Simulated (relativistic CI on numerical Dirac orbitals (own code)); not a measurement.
Electric-dipole lines of Rg76+

Calculated at this level of theory: Dirac-Coulomb-Breit CI, separate exchange-only KLI orbitals for each configuration, a model potential for QED, unscaled Slater integrals (own radial code, finite nucleus).

Configurations in the expansion (outside the closed core [Ar] 3d10): 4s²4p⁵, 4s²4p⁴4d, 4s4p⁶, 4s²4p⁴4f, 4s4p⁵4d, 4s4p⁵4f, 4s²4p³4d4f, 4s4p⁴4d², 4p⁶4d, 4p⁶4f, 4p⁵4d², 4p⁴4d³, 4p⁴4d²4f. Double excitations out of closed p, d and f shells are left out; levels of such configurations are missing from the list, as are those of other unlisted configurations, and high levels can miss mixing partners.

| λ vac (Å) | Lower | Upper | A (s⁻¹) | log gf | S velocity/length |
| --- | --- | --- | --- | --- | --- |
| 10.204 | 4s²4p⁵ ²P°3/2 [1] | 4s²4p⁴4d ²P1/2 [64] | 6.89e+13 | 0.33 | 0.93 |
| 10.226 | 4s²4p⁵ ²P°3/2 [1] | 4s²4p⁴4d ²P3/2 [63] | 4.20e+13 | 0.42 | 0.91 |
| 10.246 | 4s²4p⁵ ²P°3/2 [1] | 4s²4p⁴4d ²D5/2 [62] | 4.14e+13 | 0.59 | 0.94 |
| 10.839 | 4s²4p⁴4d ⁴D5/2 [3] | 4s4p⁵4d ²D°3/2 [122] | 2.48e+13 | 0.24 | 1.04 |
| 10.839 | 4s²4p⁴4d ⁴F9/2 [8] | 4s4p⁵4d ²F°7/2 [127] | 2.63e+13 | 0.57 | 1.04 |
| 10.876 | 4s²4p⁴4d ²F7/2 [5] | 4s4p⁵4d ²F°5/2 [121] | 3.40e+13 | 0.56 | 1.04 |
| 10.979 | 4s²4p⁴4d ²D5/2 [12] | 4s4p⁵4d ²P°3/2 [130] | 3.28e+13 | 0.37 | 1.05 |
| 10.990 | 4s²4p⁴4d ²D5/2 [10] | 4s4p⁵4d ²D°5/2 [128] | 2.85e+13 | 0.49 | 1.07 |
| 11.018 | 4s²4p⁴4d ²D3/2 [6] | 4s4p⁵4d ²D°3/2 [122] | 2.13e+13 | 0.19 | 1.08 |
| 11.076 | 4s²4p⁴4d ²F7/2 [7] | 4s4p⁵4d ²D°5/2 [124] | 1.98e+13 | 0.34 | 1.06 |
| 11.119 | 4s²4p⁴4d ⁴D5/2 [3] | 4s4p⁵4d ⁴D°5/2 [118] | 1.61e+13 | 0.25 | 1.05 |
| 11.121 | 4s²4p⁴4d ²F7/2 [5] | 4s4p⁵4d ²F°7/2 [119] | 1.92e+13 | 0.45 | 1.08 |
| 11.222 | 4s²4p⁴4d ⁴F9/2 [8] | 4s4p⁵4d ⁴F°9/2 [123] | 1.77e+13 | 0.52 | 1.09 |
| 24.616 | 4s²4p⁴4d ²F7/2 [5] | 4s²4p⁴4f ²G°9/2 [17] | 1.87e+12 | 0.23 | 1.20 |
| 25.285 | 4s²4p⁵ ²P°3/2 [1] | 4s²4p⁴4d ²D5/2 [12] | 4.94e+12 | 0.45 | 0.85 |
| 25.320 | 4s²4p⁴4f ²G°9/2 [17] | 4s²4p³4d4f ²H11/2 [80] | 4.07e+12 | 0.67 | 0.80 |
| 25.581 | 4s²4p⁴4f ⁴F°7/2 [16] | 4s²4p³4d4f ²G9/2 [78] | 3.34e+12 | 0.51 | 0.81 |
| 25.612 | 4s²4p⁴4f ⁴G°11/2 [20] | 4s²4p³4d4f ⁴H13/2 [97] | 3.28e+12 | 0.65 | 0.82 |
| 25.625 | 4s²4p⁵ ²P°3/2 [1] | 4s²4p⁴4d ²P3/2 [11] | 3.56e+12 | 0.15 | 0.77 |
| 31.193 | 4s²4p⁴4d ⁴F9/2 [8] | 4s²4p⁴4f ⁴G°11/2 [20] | 1.01e+12 | 0.25 | 1.23 |

Terms are leading LS components. Brackets give the number of a level in order of energy, since labels repeat. The list gives strong lines, with weight on those to low levels, among the lowest 200 of 2132 levels, so that lines to higher ones, which can be the strongest, are missing. Levels whose partners in the same complex of configurations lie outside the list can be far off, and so can their lines. Rates are taken at the computed energies, electric ones in the length gauge. A velocity-to-length ratio far from 1 marks an uncertain rate.

At this charge energies of transitions that change n are usually good to better than 1 %, and those within a shell (Δn = 0) to a few per cent.

LS names give the leading component of a level, which can be under half, so a name can repeat, a term be missing and a line seem to break the LS rules.

Cost: the run behind this needed 1.3 s on one thread of Arm Neoverse V2. The host was shared with other jobs, which can slow a run.
